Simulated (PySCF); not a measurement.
**How a change of structure moves an absorption spectrum**

Theory: PySCF 2.14.0, density-fitted response routines, TDDFT CAM-B3LYP/def2-SVPD, vertical, gas phase, core orbitals frozen in the response. Geometries: GFN2-xTB; one conformer of each isolated species. Triplets are in the Tamm–Dancoff approximation. 'Strongest' means the level of largest summed f among the lowest 8 singlets; it needn't be the same kind of state in each.

Parent: `FC(F)(F)CS[SiH2][SiH3]`, with lowest singlet excitation energy 5.60 eV, lowest triplet energy 5.07 eV, S1–T1 gap 0.52 eV, energy of the strongest computed level 7.19 eV, LUMO energy 0.31 eV, HOMO–LUMO gap 8.90 eV. Its spectrum: 222 nm (f 0.004); 211 nm (f 0.004); 185 nm (f 0.004); 180 nm (f 0.003); 176 nm (f 0.010).

Task: Order the derivatives by their lowest singlet excitation, lowest first, with the shift from the parent.
A. C replaced by Si: `F[Si](F)(F)CS[SiH2][SiH3]`
B. terminal F group replaced by H: `FC(F)CS[SiH2][SiH3]`
C. S replaced by O: `FC(F)(F)CO[SiH2][SiH3]`

Result: A (shift -0.26 eV), B (shift +0.06 eV), C (shift +1.32 eV).

```tsv
change	SMILES	Δ S1 (eV)	Δ T1 (eV)	Δ S1−T1 (eV)	Δ strongest (eV)	Δ LUMO (eV)	Δ gap (eV)
C replaced by Si	F[Si](F)(F)CS[SiH2][SiH3]	-0.26	-0.28	+0.02	-0.08	-0.16	-0.20
terminal F group replaced by H	FC(F)CS[SiH2][SiH3]	+0.06	+0.09	-0.03	+0.04	+0.10	+0.02
S replaced by O	FC(F)(F)CO[SiH2][SiH3]	+1.32	+1.06	+0.26	+1.18	+0.12	+1.47
```

S1 falls most with C replaced by Si (-0.26 eV), and it rises most with S replaced by O (+1.32 eV). S1 is simply the lowest singlet of each species and needn't be the same kind of state throughout.

Lowest levels of each derivative:
- `F[Si](F)(F)CS[SiH2][SiH3]`: 5.33 eV (f 0.007); 5.63 eV (f 0.003); 6.50 eV (f 0.007)
- `FC(F)CS[SiH2][SiH3]`: 5.65 eV (f 0.004); 5.83 eV (f 0.006); 6.69 eV (f 0.005)
- `FC(F)(F)CO[SiH2][SiH3]`: 6.92 eV (f 0.042); 7.12 eV (f 0.011); 7.58 eV (f 0.023)

Cost: 4 timed runs behind this (TDDFT CAM-B3LYP/def2-SVPD; inputs of 15 atoms) took 90 s to 2.1 min of wall time each, on one thread of Arm Neoverse N1. The hosts were shared, so the times are rough.
